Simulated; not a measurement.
Molecular dynamics of ClH₅SSn

input.yaml

```yaml
crystal:
  periodic: [false, false, false]
  atoms:
    - { symbol: Sn, position_ang: [-0.26046, 0.058058, -0.229659] }
    - { symbol: Cl, position_ang: [-0.200782, 0.461815, 2.506655] }
    - { symbol: H, position_ang: [1.229421, -0.748926, 0.106072] }
    - { symbol: H, position_ang: [-0.218118, 1.746156, -0.54791] }
    - { symbol: H, position_ang: [-0.902837, -0.783858, -1.621339] }
    - { symbol: S, position_ang: [-2.761166, -0.216243, 0.853563] }
    - { symbol: H, position_ang: [-2.597855, -1.549213, 1.088626] }
    - { symbol: H, position_ang: [-1.787904, 0.15941, 1.991692] }
basis:
  gaussian: { orbitals: def2-SVP }
hamiltonian:
  xc: pbe
  dispersion: d4
md:
  timestep: 0.5
  n_steps: 200
  ensemble: nve
  temperature: 300.0
  initial_velocities: maxwell_boltzmann
  seed: 7024
```

Launched with:

```bash
$ dft run input.yaml --threads 2 --pin off --max-ram 3072MiB --backend cpu --events-out ev --progress --plain --runs-dir out
```

It starts at the highest image of a converged band, a first-order saddle point between two minima.

Output, in part (step lines, the closing report, with atoms numbered from 0):

```
md step     0: t =     0.00 fs  T =   300.0 K  F+E_penalty+E_count = -29253.04479596 eV  E_kin = 0.232668 eV  conserved = -29252.81212797 eV  (24 SCF iters)
md step     1: t =     0.50 fs  T =   299.1 K  F+E_penalty+E_count = -29253.04408029 eV  E_kin = 0.231957 eV  conserved = -29252.81212340 eV  (27 SCF iters)
md step     2: t =     1.00 fs  T =   296.5 K  F+E_penalty+E_count = -29253.04204194 eV  E_kin = 0.229930 eV  conserved = -29252.81211232 eV  (26 SCF iters)
md step     3: t =     1.50 fs  T =   292.4 K  F+E_penalty+E_count = -29253.03885281 eV  E_kin = 0.226757 eV  conserved = -29252.81209631 eV  (27 SCF iters)
md step     4: t =     2.00 fs  T =   287.1 K  F+E_penalty+E_count = -29253.03476388 eV  E_kin = 0.222686 eV  conserved = -29252.81207753 eV  (26 SCF iters)
md step     5: t =     2.50 fs  T =   281.1 K  F+E_penalty+E_count = -29253.03007107 eV  E_kin = 0.218013 eV  conserved = -29252.81205835 eV  (26 SCF iters)
md step     6: t =     3.00 fs  T =   274.7 K  F+E_penalty+E_count = -29253.02507748 eV  E_kin = 0.213036 eV  conserved = -29252.81204105 eV  (26 SCF iters)
md step     7: t =     3.50 fs  T =   268.2 K  F+E_penalty+E_count = -29253.02005872 eV  E_kin = 0.208032 eV  conserved = -29252.81202720 eV  (27 SCF iters)
[... lines left out ...]
Total energy: -29253.66419294 eV, -1075.0523302449 hartree
Atom 0 at    -0.034749     0.094509    -0.184293 Å, force     0.088247     0.337647    -0.900839 eV/Å
Atom 1 at     0.010889     0.369894     2.148719 Å, force    -0.135177    -0.127204     0.556192 eV/Å
Atom 2 at     1.285484     1.107456    -0.660439 Å, force     0.013519    -0.023961    -0.041200 eV/Å
Atom 3 at    -1.535156     0.757507    -0.738508 Å, force     0.167132    -0.130129     0.050340 eV/Å
Atom 4 at     0.295685    -1.517718    -0.721888 Å, force    -0.145848    -0.000878     0.256437 eV/Å
Atom 5 at    -3.767436    -0.268447     1.063413 Å, force     0.602131     0.072731     0.720586 eV/Å
Atom 6 at    -3.524599    -1.331791     1.888462 Å, force    -0.210682    -0.059887    -0.200228 eV/Å
Atom 7 at    -2.819423     0.408452     1.820549 Å, force    -0.379323    -0.068319    -0.441288 eV/Å
Dipole moment:     0.062887    -0.156250    -0.229007 e Å
```

The steps, from the saved trajectory:

| time (fs) | T (K) | potential energy less start (eV) | conserved less start (meV/atom) |
| --- | --- | --- | --- |
| 0 | 300 | 0.000 | 0.00 |
| 3 | 275 | 0.020 | 0.01 |
| 6 | 243 | 0.045 | 0.01 |
| 9 | 231 | 0.054 | 0.01 |
| 12 | 242 | 0.045 | 0.01 |
| 15 | 272 | 0.022 | 0.01 |
| 18 | 301 | -0.001 | 0.01 |
| 21 | 309 | -0.007 | 0.01 |
| 24 | 334 | -0.026 | 0.01 |
| 27 | 378 | -0.060 | 0.01 |
| 30 | 424 | -0.096 | 0.01 |
| 33 | 461 | -0.125 | 0.01 |
| 36 | 512 | -0.164 | 0.01 |
| 39 | 578 | -0.215 | 0.01 |
| 42 | 671 | -0.288 | 0.01 |
| 45 | 783 | -0.374 | -0.01 |
| 48 | 837 | -0.416 | 0.01 |
| 51 | 893 | -0.460 | 0.01 |
| 54 | 954 | -0.507 | 0.01 |
| 57 | 1015 | -0.554 | 0.00 |
| 60 | 1053 | -0.584 | 0.00 |
| 63 | 1058 | -0.588 | 0.00 |
| 66 | 1016 | -0.556 | 0.00 |
| 69 | 970 | -0.520 | 0.01 |
| 72 | 941 | -0.498 | -0.01 |
| 75 | 867 | -0.440 | 0.01 |
| 78 | 784 | -0.375 | 0.00 |
| 81 | 707 | -0.315 | 0.02 |
| 84 | 694 | -0.305 | 0.01 |
| 87 | 747 | -0.346 | 0.02 |
| 90 | 855 | -0.431 | 0.00 |
| 93 | 931 | -0.490 | 0.01 |
| 96 | 1010 | -0.550 | 0.00 |
| 99 | 1081 | -0.606 | 0.00 |

The run went to its last step. The conserved energy stayed within 0.02 meV per atom of its start (net change 0.0034 meV per atom), so the integration is sound. The kinetic energy rose, since the run started high on the potential surface and went downhill. It ends in pieces (ClH3Sn + H2S), so much of that is their flight and rotation, not heat. A run of 0.1 ps of so small a system gives no equilibrium averages. The orbitals stay closed-shell, which can raise the energy where a bond breaks towards radicals; this wasn't checked here.

Between its relaxed ends the band would form Sn1–S6, Cl2–H8 and break Sn1–Cl2, S6–H8. These pairs go: Sn1–S6 2.74 → 3.95 Å, Cl2–H8 1.70 → 2.85 Å, Sn1–Cl2 2.77 → 2.35 Å, S6–H8 1.54 → 1.39 Å. In the last frame they stand as before the step (other bonds may differ from the relaxed reactants and products). It ends as ClH3Sn + H2S. Pairs count as bonded within 1.25 times the sum of covalent radii (0.12 Å more for H–H).

Last frame:

```xyz
8
Properties=species:S:1:pos:R:3
Sn -0.035 0.095 -0.184
Cl 0.011 0.370 2.149
H 1.286 1.107 -0.660
H -1.535 0.757 -0.739
H 0.296 -1.518 -0.722
S -3.767 -0.268 1.063
H -3.525 -1.332 1.889
H -2.819 0.408 1.821
```

Time of the run: 4.5 min on 2 threads of Arm Neoverse V1, with other jobs on the host, peak memory 0.14 GiB.
